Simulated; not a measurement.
The iridium ion Ir3+, configuration [Xe] 4f14 5d6 (the NIST ground configuration).

Method: scalar-relativistic Kohn-Sham, B86b exchange with PBE correlation, spin-polarised, spherical densities, finite nucleus; open shells are filled with parallel spins first (spin-orbit coupling, left out, can overturn this in heavy ions); Fermi nuclear charge, rms radius 5.4032 fm; computed with a radial shooting solver on a logarithmic mesh with Libxc functionals.

Energy parts (eV):
| part | energy |
|---|---|
| total | -484999.13 |
| kinetic | 538973.34 |
| electron-nucleus | -1200918.74 |
| Hartree | 186374.91 |
| exchange-correlation | -9428.64 |

Orbitals (lengths in bohr, moments of r in powers of bohr; <r^-3> diverges for s and p1/2; r(max) is where P^2 peaks):
orbital  occ.  eigenvalue (eV)   r(max)       <r^4>      <r>  <r^-3>
1s down     1        -76138.48  0.01082   4.811e-07  0.01744       -
1s up       1        -76138.47  0.01082   4.811e-07  0.01744       -
2s up       1        -13346.30  0.06230  0.00007124  0.07362       -
2s down     1        -13346.02  0.06230  0.00007124  0.07362       -
2p up       3        -11601.93  0.05138  0.00005700  0.06624   23040
2p down     3        -11601.71  0.05138  0.00005700  0.06624   23040
3s up       1        -3145.952   0.1756    0.002591   0.1905       -
3s down     1        -3145.860   0.1756    0.002591   0.1905       -
3p up       3        -2635.618   0.1745    0.002822   0.1913    5219
3p down     3        -2635.513   0.1745    0.002821   0.1913    5219
3d up       5        -2073.013   0.1421    0.002173   0.1733   657.6
3d down     5        -2072.820   0.1421    0.002172   0.1733   657.5
4s up       1        -696.1571   0.3972     0.05917   0.4233       -
4s down     1        -695.8954   0.3973     0.05916   0.4234       -
4p up       3        -528.7060   0.4174     0.07899   0.4505    1238
4p down     3        -528.4648   0.4175     0.07893   0.4505    1238
4d up       5        -322.8006   0.4262      0.1120   0.4784   135.2
4d down     5        -322.5198   0.4262      0.1116   0.4782   135.2
5s up       1        -130.3346   0.8921       1.674   0.9784       -
5s down     1        -128.2414   0.8883       1.636   0.9726       -
4f up       7         -94.0256   0.3951      0.2664   0.5359   24.96
4f down     7         -93.5684   0.3950      0.2571   0.5334   25.08
5p up       3         -87.1335    1.004       3.094    1.128   198.4
5p down     3         -84.4839   0.9981       3.038    1.121   203.2
5d up       5         -38.1474    1.275       12.38    1.538   12.68
5d down     1         -35.0981    1.267       13.33    1.553   12.71

The highest occupied level is 5d down at -35.098 eV. The electron density at the nucleus is 1.949e+06 e/bohr^3 (large components only). Spin moment in Bohr magnetons: 4. The spin density at the nucleus is -23.30 e/bohr^3 (1s -0.18, 2s -2.37, 3s 0.15, 4s 2.73, 5s -23.64).

Run on one thread of a shared host, so times are rough (AMD EPYC 7R43 64-Core Processor): 0.28 s of CPU time, 0.28 s wall, 17 iterations on 2213 mesh points.
